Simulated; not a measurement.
Cost and result for the atomization energy of `C[S][Zn][OH]` (8 atoms, 7 bonds).

```xyz
8

C    -0.549    0.232    1.539
S     0.294   -1.207    0.801
Zn    0.493   -0.618   -1.254
O     0.563   -0.194   -2.977
H    -0.689   -0.007    2.594
H     0.055    1.135    1.468
H    -1.526    0.403    1.091
H     1.359    0.257   -3.262
```

Total charge 0; spin multiplicity 1. For Zn the d shell is correlated and the shells below it are frozen. Scalar relativity is left out up to krypton. Geometry: relaxed with PBE0-D4/def2-TZVP. It is one conformer, not always the lowest. Program: an electronic-structure code. All runs use 4 threads of an Intel Xeon Platinum 8488C on a shared host. Times are those of one run each, without the atoms' runs, and a repeat can differ threefold. Electronic energies, without spin–orbit coupling; frozen cores. CCSD(T)/CBS adds CCSD(T) − MP2 in def2-TZVPP to the MP2 limit, and its time is that of the two runs behind it. T1 = 0.015. With those shells the extrapolation isn't a true limit. B3LYP takes the VWN-RPA correlation (the form of Gaussian; ORCA's B3LYP/G).

CCSD(T)/CBS is a level of theory with its own doubt, some kJ/mol a heavy atom from the limit and from the frozen cores, so smaller differences don't rank the functionals.

```csv
level,functions,atomization (kcal/mol),difference from CCSD(T)/CBS,per bond
r2SCAN-D4/def2-TZVPP (with forces),224,618.9,2.6,0.4
B3LYP-D4/def2-TZVPP (with forces),224,606.7,-9.6,-1.4
ωB97X-V/def2-TZVPP,224,617.3,1.0,0.1
MP2/def2-QZVPP,404,624.3,8.0,1.2
ωB97M-V/def2-TZVPP (with forces),224,615.5,-0.8,-0.1
PBE0-D4/def2-TZVPP,224,612.6,-3.7,-0.5
CCSD(T)/CBS(def2),–,616.3,0.0,0.0
B2PLYP/def2-TZVPP,224,604.0,-12.3,-1.8
CCSD(T)/def2-TZVPP,224,595.7,-20.6,-2.9
PBE-D4/def2-TZVPP (with forces),224,625.3,9.0,1.3
```

Order the runs by time, with rough figures. (An estimate is asked.)

The calculation gave: PBE-D4/def2-TZVPP (with forces) 1.6 s; PBE0-D4/def2-TZVPP 1.9 s; r2SCAN-D4/def2-TZVPP (with forces) 2.5 s; B3LYP-D4/def2-TZVPP (with forces) 2.8 s; B2PLYP/def2-TZVPP 3.6 s; ωB97X-V/def2-TZVPP 4.2 s; ωB97M-V/def2-TZVPP (with forces) 6 s; MP2/def2-QZVPP 11 s; CCSD(T)/def2-TZVPP 52 s; CCSD(T)/CBS(def2) 63 s.

In def2-TZVPP, CCSD(T) changes the Hartree–Fock value by +167.5 kcal/mol (the triples alone add +10.7 kcal/mol) and MP2 changes it by +183.4 kcal/mol; breaking electron pairs costs correlation energy, which Hartree–Fock lacks. From PBE to PBE0 (25 % exact exchange), in def2-TZVPP and without D4, the atomization energy moves by −12.2 kcal/mol: exact exchange takes away binding that semilocal exchange gives to molecules. The D4 term adds +5.4 kcal/mol with B3LYP and +2.8 kcal/mol with PBE0; it sums over pairs of atoms, weighted by their polarisabilities, and B3LYP, whose exchange is more repulsive, gets the larger term.
